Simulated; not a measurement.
`CCB(S)O[SiH3]` + `[CH3][GeH2][SH]` → `[SiH3]OB(S)S` + `C[CH2][GeH2][CH3]`  (redistribution)

Gas-phase electronic energies from the program, PBE0-D4/def2-TZVP geometries. CCSD(T)/CBS adds triple-zeta CCSD(T) − MP2 to the extrapolated MP2 energy (def2 sets, frozen cores). Functionals use def2-TZVPP. B3LYP here is the variant with VWN-RPA as its local correlation; programs differ in this. For Ge outer-core shells are correlated without core-valence functions, which leaves a few kJ/mol of doubt a bond. Scalar relativity is left out up to krypton. One conformer a species, not always the lowest.

`CCB(S)O[SiH3]`:

Z-matrix (Å, degrees):
```
C
C 1 1.523
H 1 1.092 2 111.6
H 1 1.092 2 111.3 3 120.4
H 1 1.092 2 111.2 3 -120.4
B 2 1.572 1 115.0 3 -179.9
H 2 1.098 1 110.3 3 -57.4
H 2 1.098 1 110.4 3 57.4
O 6 1.356 2 120.2 1 0.7
S 6 1.829 2 121.5 1 -179.4
Si 9 1.648 6 139.2 2 179.5
H 10 1.342 6 95.8 2 -0.1
H 11 1.485 9 111.0 6 3.0
H 11 1.482 9 108.0 6 -117.7
H 11 1.482 9 107.8 6 123.5
```

`[CH3][GeH2][SH]`:

Z-matrix (Å, degrees):
```
C
Ge 1 1.945
H 1 1.090 2 110.0
H 1 1.091 2 110.0 3 119.9
H 1 1.090 2 110.0 3 -120.1
S 2 2.231 1 105.6 3 60.1
H 2 1.541 1 111.7 3 178.9
H 2 1.541 1 111.7 3 -58.7
H 6 1.343 2 95.0 1 -179.9
```

`[SiH3]OB(S)S`:

Z-matrix (Å, degrees):
```
Si
O 1 1.653
H 1 1.481 2 107.6
H 1 1.484 2 110.5 3 -120.4
H 1 1.482 2 108.0 3 118.9
B 2 1.351 1 138.1 3 125.9
S 6 1.814 2 120.4 1 179.2
S 6 1.822 2 120.4 1 -0.9
H 7 1.343 6 95.5 2 0.1
H 8 1.342 6 96.3 2 180.0
```

`C[CH2][GeH2][CH3]`:

Z-matrix (Å, degrees):
```
C
C 1 1.523
H 1 1.093 2 111.7
H 1 1.094 2 111.6 3 120.0
H 1 1.093 2 111.4 3 -120.0
Ge 2 1.963 1 113.2 3 60.4
H 2 1.094 1 110.7 3 -60.7
H 2 1.094 1 110.6 3 -178.4
C 6 1.956 2 110.8 1 -60.3
H 6 1.545 2 109.1 1 60.1
H 6 1.544 2 109.9 1 178.4
H 9 1.091 6 110.6 2 60.7
H 9 1.091 6 110.3 2 -59.4
H 9 1.091 6 110.5 2 -179.4
```

Problem. Is it downhill or uphill in electronic energy at CCSD(T)/CBS, and by how much? (Best estimate.)

Solution. Computed: Uphill: ΔE = +0.05 eV.

Problem. What do these levels give: PBE-D4, r2SCAN-D4, PBE0-D4, B3LYP-D4, PBE, r2SCAN, HF/def2-TZVPP, MP2/def2-TZVPP, CCSD/def2-TZVPP, MP2/def2-QZVPP, SCS-MP2/def2-QZVPP, HF/CBS(def2)? (Estimate.)

Solution. The calculation gave: PBE-D4 0.04, r2SCAN-D4 0.07, PBE0-D4 0.07, B3LYP-D4 0.08, PBE 0.05, r2SCAN 0.07, HF/def2-TZVPP 0.19, MP2/def2-TZVPP 0.01, CCSD/def2-TZVPP 0.06, MP2/def2-QZVPP 0.02, SCS-MP2/def2-QZVPP 0.04, HF/CBS(def2) 0.20 eV.

Largest T1 diagnostic among the species: 0.013.

In def2-TZVPP, CCSD(T) changes the Hartree–Fock value by −0.15 eV (the triples alone add −0.02 eV) and MP2 changes it by −0.18 eV.

Wall times of runs on species here (9 to 15 atoms): PBE-D4/def2-TZVPP single point (4 runs), 1.9 to 6 s each on 2 to 4 threads, plus one NVIDIA H100 GPU for one of the runs; r2SCAN-D4/def2-TZVPP single point (4 runs), 2.9 to 9 s each on 2 to 4 threads, plus one NVIDIA H100 GPU for one of the runs; B3LYP-D4/def2-TZVPP single point (4 runs), 2.4 to 11 s each on 2 to 4 threads, plus one NVIDIA H100 GPU for one of the runs; CCSD(T)/def2-TZVPP single point (4 runs), 5.5 to 72 s each on 2 to 4 threads, plus one NVIDIA H100 GPU for 3 of the runs; CCSD(T)/def2-QZVPP single point, 18 s on one NVIDIA H100 GPU, with 2 threads; PBE0-D4/def2-TZVP vibrational analysis (2 runs), 91 s to 2.5 min each on 2 to 4 threads. The processor was AMD EPYC 7R13 (where recorded). Some hosts and some GPUs were shared, and the program was a development build.
